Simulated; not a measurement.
**One elementary step**

Start structure (GeH6O, closed shell), relaxed at PBE0-D4/def2-TZVP:

```xyz
8
angstrom
Ge -0.3198 0.2832 -1.1131
O 0.5862 -0.7922 -0.0140
H 0.2661 1.7066 -1.0518
H -1.7544 0.2423 -0.5819
H -0.2338 -0.2550 -2.5541
H 0.0642 -0.2891 2.4310
H -0.1281 -0.0524 3.1143
H 1.5194 -0.8434 -0.2304
```

The step: GeH₄O ([OH][GeH3]) + H₂ → GeH₄ + H₂O; bonds formed: Ge1–H7, O2–H6; bonds broken: Ge1–O2, H6–H7. Computed with an electronic-structure code (basis: def2-TZVPP and def2-QZVPP); correlated methods freeze the cores. Filled d shells of the heavier atoms are correlated. The def2 sets are not built for correlating such inner shells, so the correlated values are less sure here. Extrapolation: Hartree–Fock as exp(−7.88 √X), correlation as X^−2.97. Energies below are by CCSD(T) at an estimated basis limit (MP2 extrapolated from triple and quadruple zeta, plus CCSD(T) − MP2 in triple zeta).

Problem. What are the electronic barrier and the energy of the step, from the start structure to the end structure? (Judge from chemistry; the value comes from the calculation.)

Solution. The calculation gives: Barrier 2.164 eV; step energy -0.074 eV (downhill); reverse barrier, their difference, 2.238 eV. Barrier and step energy count from the start structure, the reverse barrier from the end structure.

The saddle point: One imaginary mode of 1338i cm⁻¹.
```json
{"pair": "Ge1–H7", "start (Å)": "4.25", "saddle (Å)": "1.91", "end (Å)": "1.53"}
{"pair": "O2–H6", "start (Å)": "2.55", "saddle (Å)": "1.15", "end (Å)": "0.96"}
{"pair": "Ge1–O2", "start (Å)": "1.78", "saddle (Å)": "2.02", "end (Å)": "3.25"}
{"pair": "H6–H7", "start (Å)": "0.75", "saddle (Å)": "1.09", "end (Å)": "3.03"}
```

Zero-point energy (harmonic, PBE0-D4): ZPE is 1.322 eV at the start and 1.359 eV at the saddle, so the barrier goes from 2.164 to 2.202 eV.

T1 diagnostic: at most 0.014.

Labels in which every atom is bracketed show which atoms are joined, not bond orders.

For scale, one of the runs: CCSD(T)/def2-TZVPP, 163 basis functions, launched by `dft run in.yaml --threads 2 --pin off --events-out ev --progress --plain --max-ram 4352MiB`. Time: 35 s of wall clock on 2 CPU threads of an Arm Neoverse V2; the host was shared. Peak host memory: 1.3 GiB.
